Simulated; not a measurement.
Fl, configuration [Rn] 5f14 6d10 7s2 7p2 (a chosen configuration; the ground configuration is not known).

Method: scalar-relativistic Kohn-Sham, BLYP, spin-polarised, spherical densities, finite nucleus; open shells are filled with parallel spins first (spin-orbit coupling, left out, can overturn this in heavy ions); Fermi nuclear charge, rms radius 6.1 fm (estimated from 0.836 A^(1/3) + 0.57 fm); computed with a radial shooting solver on a logarithmic mesh with Libxc functionals.

Energy parts (eV):
part                       energy
total                 -1339685.68
kinetic                1802248.91
electron-nucleus      -3596249.87
Hartree                 473583.50
exchange-correlation    -19268.21

Orbitals (lengths in bohr, moments of r in powers of bohr; r(max) is where P^2 peaks):
| orbital | occ. | eigenvalue (eV) | r(max) | <r^2> | <1/r> |
|---|---|---|---|---|---|
| 1s up | 1 | -201841.3 | 0.005008 | 0.0001318 | 196.3 |
| 1s down | 1 | -201841.3 | 0.005008 | 0.0001318 | 196.3 |
| 2s up | 1 | -41465.16 | 0.03307 | 0.001910 | 46.33 |
| 2s down | 1 | -41465.16 | 0.03307 | 0.001910 | 46.33 |
| 2p up | 3 | -30735.31 | 0.03107 | 0.002034 | 32.17 |
| 2p down | 3 | -30735.30 | 0.03107 | 0.002034 | 32.17 |
| 3s up | 1 | -11163.59 | 0.09615 | 0.01249 | 16.41 |
| 3s down | 1 | -11163.58 | 0.09615 | 0.01249 | 16.41 |
| 3p up | 3 | -8309.005 | 0.1054 | 0.01526 | 12.60 |
| 3p down | 3 | -8308.998 | 0.1054 | 0.01526 | 12.60 |
| 3d up | 5 | -6640.582 | 0.08757 | 0.01310 | 11.29 |
| 3d down | 5 | -6640.577 | 0.08757 | 0.01310 | 11.29 |
| 4s up | 1 | -3218.448 | 0.2134 | 0.05575 | 7.157 |
| 4s down | 1 | -3218.440 | 0.2134 | 0.05575 | 7.157 |
| 4p up | 3 | -2295.748 | 0.2406 | 0.07158 | 5.741 |
| 4p down | 3 | -2295.739 | 0.2406 | 0.07158 | 5.741 |
| 4d up | 5 | -1661.643 | 0.2436 | 0.07732 | 5.122 |
| 4d down | 5 | -1661.634 | 0.2436 | 0.07732 | 5.122 |
| 4f up | 7 | -1081.920 | 0.2049 | 0.06955 | 4.755 |
| 4f down | 7 | -1081.911 | 0.2049 | 0.06955 | 4.755 |
| 5s up | 1 | -850.7408 | 0.4242 | 0.2135 | 3.398 |
| 5s down | 1 | -850.7248 | 0.4242 | 0.2135 | 3.398 |
| 5p up | 3 | -542.1486 | 0.4888 | 0.2897 | 2.751 |
| 5p down | 3 | -542.1340 | 0.4888 | 0.2897 | 2.751 |
| 5d up | 5 | -309.6210 | 0.5369 | 0.3701 | 2.352 |
| 5d down | 5 | -309.6023 | 0.5369 | 0.3701 | 2.352 |
| 5f up | 7 | -98.0601 | 0.5882 | 0.5240 | 1.925 |
| 5f down | 7 | -98.0339 | 0.5882 | 0.5240 | 1.925 |
| 6s up | 1 | -162.1600 | 0.8344 | 0.8670 | 1.562 |
| 6s down | 1 | -162.1175 | 0.8344 | 0.8670 | 1.562 |
| 6p up | 3 | -77.2377 | 1.015 | 1.367 | 1.196 |
| 6p down | 3 | -77.2024 | 1.015 | 1.365 | 1.196 |
| 6d up | 5 | -16.9252 | 1.295 | 2.776 | 0.8356 |
| 6d down | 5 | -16.7442 | 1.294 | 2.731 | 0.8406 |
| 7s up | 1 | -15.4809 | 1.891 | 5.365 | 0.5870 |
| 7s down | 1 | -14.9427 | 1.879 | 5.273 | 0.5933 |
| 7p up | 2 | -3.4466 | 2.859 | 14.80 | 0.3506 |

The highest occupied level is 7p up at -3.447 eV. The electron density at the nucleus is 4.89e+07 e/bohr^3 (large components only). Spin moment in Bohr magnetons: 2. Summed over all electrons, <r^2> = 93.46 bohr^2, which gives a Langevin (diamagnetic) susceptibility term of -74 x 10^-6 cm^3/mol. The density falls to 0.001 e/bohr^3 at r = 4.85 bohr. The spin density at the nucleus is -77.04 e/bohr^3 (1s -2.21, 2s 1.14, 3s 0.63, 4s 0.11, 5s 0.63, 6s 1.31, 7s -78.64).

Timing: the run behind this took 0.39 s (wall time) on one thread (processor not recorded).
